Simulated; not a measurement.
Reactions of Cl2H4O2Si2 (`O[SiH](Cl)O[SiH2]Cl`).

Computed with an electronic-structure code on PBE0-D4/def2-TZVP structures; ΔE is electronic, products minus reactants. CBS: MP2 limit from def2 TZ/QZ plus the TZ coupled-cluster correction, frozen cores. This one scheme is used for every species, atoms too. No spin–orbit coupling; open shells (•) take unrestricted orbitals. Spin–orbit coupling would lower the free atoms: a little for Cl, O, Si. Each species was taken in one conformer, which may not be the lowest.

(1) Order these by ΔE at CCSD(T)/CBS, lowest first. (An estimate is asked.)
A. `O[SiH](Cl)O[SiH2]Cl` → H• + `O[SiH](Cl)O[SiH]Cl`•
B. `O[SiH](Cl)O[SiH2]Cl` + HCl → `Cl[SiH2]O[SiH](Cl)Cl` + H₂O
C. `O[SiH](Cl)O[SiH2]Cl` + H–F → `O[SiH](F)O[SiH2]Cl` + HCl
D. `O[SiH](Cl)O[SiH2]Cl` → `O[Si](O)(Cl)[SiH2]Cl`
E. `O[SiH](Cl)O[SiH2]Cl` + H₂ → `O[SiH2]O[SiH2]Cl` + HCl
F. `O[SiH](Cl)O[SiH2]Cl` + `FC1([SiH3])C[SiH2]1` → `O[SiH](F)O[SiH2]Cl` + `[SiH3]C1(Cl)C[SiH2]1`
G. `O[SiH](Cl)O[SiH2]Cl` → `O[SiH2][Si](O)(Cl)Cl`
H. `O[SiH](Cl)O[SiH2]Cl` → 2 Cl• + 4 H• + 2 O• + 2 Si•

Largest T1 diagnostic: 0.013, for `FC1([SiH3])C[SiH2]1`.

## Answers

(1) F (-24.0 kcal/mol), C (-11.8 kcal/mol), B (+3.4 kcal/mol), E (+22.8 kcal/mol), D (+31.5 kcal/mol), G (+35.9 kcal/mol), A (+100.4 kcal/mol), H (+886.2 kcal/mol).

Wall-clock times of runs on species here: PBE0-D4/def2-TZVP relaxation (13 runs), 0.15 s to 7.6 min each. They ran on 2 to 4 threads of various AMD EPYC and Arm Neoverse processors (where recorded), plus one NVIDIA H100 GPU for 5 of the runs. Some shared hosts and GPUs; development build.
